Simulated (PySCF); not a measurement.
Lowest empty level (eV) of eight silicon and germanium compounds: PBE beside ωB97X, computed with PySCF for isolated molecules in the bases named; differences from unrounded values. The eight are the first of their class met in an unordered collection, after screening for sound electronic states; none was chosen by its value. Each molecule has one DFT geometry for both levels.

```csv
molecule,basis,ωB97X,PBE,difference
"N-dimethylsilylethanamine (C4H13NSi), SMILES CCN[SiH](C)C",def2-TZVP,2.84,…,…
"Si(H)2(Me)(OMe) (C2H8OSi), SMILES CO[SiH2]C",def2-TZVP,2.67,-0.14,-2.81
"C2H9FOSi2, SMILES OCC[SiH2][SiH2]F",def2-TZVP,2.03,-0.88,-2.91
"dichloro(silylmethyl)silane (CH6Cl2Si2), SMILES [SiH3]C[SiH](Cl)Cl",def2-TZVP,2.33,…,…
"C₃H₉FSi₂, SMILES C(/F)=C(/C[SiH3])[SiH3]",def2-TZVP,1.91,-1.23,-3.15
"C2H9FSi2, SMILES C[Si@@H](F)C[SiH3]",def2-TZVP,2.49,…,…
"C3H7NSi, SMILES N1=C(C)[SiH2]C1",def2-TZVP,1.78,-1.59,-3.38
"CH9FOSi3, SMILES C[SiH2]O[Si@H](F)[SiH3]",def2-TZVP,1.76,-1.09,-2.85
```

### Question
Complete the blanks. (Estimate from the structure and the level; the computed values follow.)

### Answer

- C2H9FSi2, SMILES C[Si@@H](F)C[SiH3], PBE: -0.27
- C2H9FSi2, SMILES C[Si@@H](F)C[SiH3], difference: -2.76
- N-dimethylsilylethanamine (C4H13NSi), SMILES CCN[SiH](C)C, PBE: 0.12
- N-dimethylsilylethanamine (C4H13NSi), SMILES CCN[SiH](C)C, difference: -2.72
- dichloro(silylmethyl)silane (CH6Cl2Si2), SMILES [SiH3]C[SiH](Cl)Cl, PBE: -0.64
- dichloro(silylmethyl)silane (CH6Cl2Si2), SMILES [SiH3]C[SiH](Cl)Cl, difference: -2.97

PBE lies below ωB97X in 8 and above it in 0 of the eight; the mean signed difference is -2.94 and the largest -3.38 eV.
